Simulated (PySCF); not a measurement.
Isomers of C7H10FNSi, mass 155.057 u with the commonest isotopes. Theory: PBE0/pcSseg-1 in PySCF (dipole) on a GFN2-xTB geometry, gas phase. One conformer each, none proved a minimum here; rigid rotors.

Question: Order these by radius of gyration √(Σ m r²/M), largest first.
A. `[CH3:1][C@@H:2]1[CH2:3][C@H:4]([C:5]#[N:6])/[C:7](=[CH:8]/[F:9])[SiH2:10]1` with C1–C2–C3–C4 -167°, C2–C3–C4–C5 169°, C3–C4–C7–C8 152°, C4–C7–Si10–C2 2°
B. `C/N=C\C#C[C@@]1([SiH3])C[C@H]1F`
C. `[CH3:1]/[CH:2]=[C:3]1\[SiH2:4][C@@H:5]([CH2:6][C:7]#[N:8])[C@@H:9]1[F:10]` with Si4–C5–C6–C7 -67°, C2–C3–Si4–C5 -163°, C3–Si4–C5–C6 -129°, Si4–C5–C9–F10 132°, C2–C3–C9–C5 162°
D. `[CH:1]#[C:2][CH2:3][C@@:4]([F:5])([CH2:6][C:7]#[N:8])[SiH2:9][CH3:10]` with C2–C3–C4–F5 -62°, C3–C4–C6–C7 68°, C3–C4–Si9–C10 -173°
E. `[N:1]#[C:2][C@@H:3]1[CH2:4][CH2:5][SiH2:6][CH2:7]/[C:8]1=[CH:9]/[F:10]` with C2–C3–C4–C5 -57°, C3–C4–C5–Si6 -57°, C4–C5–Si6–C7 45°, C5–Si6–C7–C8 -45°
F. `[CH3:1][CH:2]([CH3:3])[C@:4]1([F:5])[SiH2:6][CH:7]=[C:8]1[C:9]#[N:10]` with C1–C2–C4–F5 67°

Answer: B (2.649 Å), C (2.534 Å), A (2.369 Å), D (2.318 Å), E (2.222 Å), F (2.163 Å).

Question: Order these by dipole moment, largest first.
A. `[N:1]#[C:2][C@@H:3]1[CH2:4][CH2:5][SiH2:6][CH2:7]/[C:8]1=[CH:9]/[F:10]` with C2–C3–C4–C5 -57°, C3–C4–C5–Si6 -57°, C4–C5–Si6–C7 45°, C5–Si6–C7–C8 -45°
B. `[CH3:1][C@@H:2]1[CH2:3][C@H:4]([C:5]#[N:6])/[C:7](=[CH:8]/[F:9])[SiH2:10]1` with C1–C2–C3–C4 -167°, C2–C3–C4–C5 169°, C3–C4–C7–C8 152°, C4–C7–Si10–C2 2°
C. `[CH3:1][CH:2]([CH3:3])[C@:4]1([F:5])[SiH2:6][CH:7]=[C:8]1[C:9]#[N:10]` with C1–C2–C4–F5 67°
D. `[CH:1]#[C:2][CH2:3][C@@:4]([F:5])([CH2:6][C:7]#[N:8])[SiH2:9][CH3:10]` with C2–C3–C4–F5 -62°, C3–C4–C6–C7 68°, C3–C4–Si9–C10 -173°
E. `[CH3:1]/[CH:2]=[C:3]1\[SiH2:4][C@@H:5]([CH2:6][C:7]#[N:8])[C@@H:9]1[F:10]` with Si4–C5–C6–C7 -67°, C2–C3–Si4–C5 -163°, C3–Si4–C5–C6 -129°, Si4–C5–C9–F10 132°, C2–C3–C9–C5 162°

Answer: C (4.61 D), E (4.22 D), B (3.87 D), A (3.47 D), D (2.16 D).

Question: Order these by rotational constant A, smallest first.
A. `[CH3:1][C@@H:2]1[CH2:3][C@H:4]([C:5]#[N:6])/[C:7](=[CH:8]/[F:9])[SiH2:10]1` with C1–C2–C3–C4 -167°, C2–C3–C4–C5 169°, C3–C4–C7–C8 152°, C4–C7–Si10–C2 2°
B. `[SiH3][C@@]1(C#C/C=N\C)[C@@H](C1)F`
C. `[CH3:1]/[CH:2]=[C:3]1\[SiH2:4][C@@H:5]([CH2:6][C:7]#[N:8])[C@@H:9]1[F:10]` with Si4–C5–C6–C7 -67°, C2–C3–Si4–C5 -163°, C3–Si4–C5–C6 -129°, Si4–C5–C9–F10 132°, C2–C3–C9–C5 162°
D. `[CH3:1][CH:2]([CH3:3])[C@:4]1([F:5])[SiH2:6][CH:7]=[C:8]1[C:9]#[N:10]` with C1–C2–C4–F5 67°
E. `[CH:1]#[C:2][CH2:3][C@@:4]([F:5])([CH2:6][C:7]#[N:8])[SiH2:9][CH3:10]` with C2–C3–C4–F5 -62°, C3–C4–C6–C7 68°, C3–C4–Si9–C10 -173°

Answer: A (1345 MHz), D (1386 MHz), E (1507 MHz), B (1626 MHz), C (2151 MHz).

```csv
SMILES,point group,Ia (u·Å²),Ib (u·Å²),Ic (u·Å²),κ,μa (D),μb (D),μc (D)
CC(C)[C@]1(F)[SiH2]C=C1C#N,C1,364.51,481.96,604.35,-0.23,3.49,2.08,2.19
C#CC[C@@](F)(CC#N)[SiH2]C,C1,335.32,579.63,751.85,-0.52,0.53,1.93,0.80
C[C@@H]1C[C@H](C#N)/C(=C/F)[SiH2]1,C1,375.69,517.07,847.33,0.02,3.37,1.13,1.53
C/C=C1\[SiH2][C@@H](CC#N)[C@@H]1F,C1,234.98,783.95,972.47,-0.85,3.82,0.29,1.76
N#C[C@@H]1CC[SiH2]C/C1=C/F,C1,374.56,504.85,652.34,-0.21,0.20,3.20,1.33
C/N=C\C#C[C@@]1([SiH3])C[C@H]1F,C1,310.81,818.76,1047.20,-0.76,2.92,2.33,0.73
```

Time and hardware: 6 timed runs behind this (PBE0/pcSseg-1 NMR shielding; inputs of 20 atoms) took 52 s to 2.1 min of wall time each (median 75 s), on one thread of various Arm Neoverse processors. The hosts were shared with other jobs.
